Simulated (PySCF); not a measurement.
Al2(mu-Br)2(Me)4 (C4H12Al2Br2), SMILES [CH3][Al]([CH3])[Br].[CH3][Al]([CH3])[Br] (of the two monomers; the molecule is their bridged dimer), neutral, multiplicity 1.

Geometry optimised at PBE-D3(BJ)/def2-SVP. The isomer is the one that the SMILES or the coordinates give; other isomers of the formula were not compared.

Calculation: PySCF with TDA-M06-2X/def2-SVP.

Vertical excitations. Isolated molecule, no solvent. State labels are in the subgroup C2v.

| state | symmetry | energy (eV) | λ (nm) | f | main pairs |
|---|---|---|---|---|---|
| S1 | B1 | 6.80 | 182 | 0.000 | HOMO→LUMO 90 % |
| S2 | A2 | 7.13 | 174 | 0.000 | HOMO−1→LUMO 83 %, HOMO→LUMO+6 15 % |
| S3 | B2 | 7.19 | 172 | 0.000 | HOMO→LUMO+2 86 % |
| S4 | A1 | 7.47 | 166 | 0.000 | HOMO−1→LUMO+2 57 %, HOMO→LUMO+3 39 % |
| S5 | A1 | 7.59 | 163 | 0.424 | HOMO→LUMO+1 83 % |
| S6 | A2 | 7.67 | 162 | 0.000 | HOMO−2→LUMO 94 % |
| T1 | B1 | 6.59 | 188 | 0 | HOMO→LUMO 87 % |
| T2 | A1 | 6.85 | 181 | 0 | HOMO→LUMO+1 64 %, HOMO−1→LUMO+4 18 % |
Triplets are in the Tamm–Dancoff approximation.
